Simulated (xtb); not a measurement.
F4MoO (SMILES [O]=[Mo]([F])([F])([F])[F]), singlet, geometry from GFN2-xTB (such geometries of metal compounds can be far from the true shape), atoms displaced at random by about 0.06 Å a coordinate; GFN2-xTB (xtb 6.7.1).

This input is right and runs as meant.

Here is a job for xtb.
```
$ xtb mol.xyz --gfn 2 --chrg 0 --uhf 0 --ohess --json

# file mol.xyz
6

Mo     0.05993628    -0.12547248    -0.02476554
O      1.10654898    -0.59075413     1.11014664
F     -1.22952694     0.61306696    -0.93447848
F     -0.14554575     1.55883858     0.78065643
F      0.96667951    -0.28063296    -1.31529890
F     -1.39365782    -1.17847010     0.43267396
```

It converges to -25.25442 Eh.

Edit:
```diff
-$ xtb mol.xyz --gfn 2 --chrg 0 --uhf 0 --ohess --json
+$ xtb mol.xyz --gfn 2 --chrg 0 --uhf 0 --ohess --charge=0 --json
```

Q: What does the program do after this edit?

A: An option is misspelt. The program ignores the option; the run is otherwise unchanged.

Edit:
```diff
-$ xtb mol.xyz --gfn 2 --chrg 0 --uhf 0 --ohess --json
+$ xtb mol.xyz --gfn 2 --chrg 0 --uhf 0 --ohess --alpb wtaer --json
```

Q: Predict the outcome of the edited job.

A: The solvent name is misspelt. The program stops before any SCF cycle: `-1- solv_model_loadInternalParam: solvent: 'wtaer' is not parametrized`.

Edit:
```diff
-$ xtb mol.xyz --gfn 2 --chrg 0 --uhf 0 --ohess --json
+$ xtb mol.xyz --gfn 3 --chrg 0 --uhf 0 --ohess --json
```

Q: Predict the outcome of the edited job.

A: --gfn 3 names no method. The program accepts it and gives the same energy as the correct input, -25.25442 Eh, so here the slip does no harm.
